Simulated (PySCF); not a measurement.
A GIAO shielding run with PySCF 2.14.0 with density-fitted response routines (density fitting, non-relativistic, gas phase) on `S(/C=C\[SiH2]C#C)[SiH3]`, C4H8SSi2:

```
$ OMP_NUM_THREADS=1 python probes_run.py task.json out

{"job": {"kind": "nmr", "xc": "PBE0", "basis": "pcSseg-1"}, "charge": 0, "multiplicity": 1}
C      4.504027    -0.458020     0.180966
C      3.327521    -0.657598     0.324271
Si     1.514400    -0.969984     0.546316
C      0.668428     0.470188    -0.322498
C     -0.646447     0.628049    -0.396821
S     -1.796562    -0.500314     0.313698
Si    -3.652542     0.443894    -0.229226
H      5.533917    -0.280408     0.054067
H      1.207951    -0.977612     1.981228
H      1.173516    -2.247398    -0.090060
H      1.281264     1.226524    -0.796054
H     -1.111373     1.464624    -0.902137
H     -4.656146    -0.439781     0.332100
H     -3.656232     1.779656     0.358375
H     -3.696136     0.526169    -1.685518
```

Hardware: 1 thread of an Arm Neoverse V1, shared host. The job also computes population analyses, field gradients.

Q: How large is the calculation?

A: 76 electrons, 180 basis functions and 1003 auxiliary functions.

Q: How long does it take, and how much memory does it need?

A: 61 s of wall time, with 14 SCF cycles and 5 response iterations; peak memory 0.79 GiB. Times on a shared host scatter by some tens of per cent.
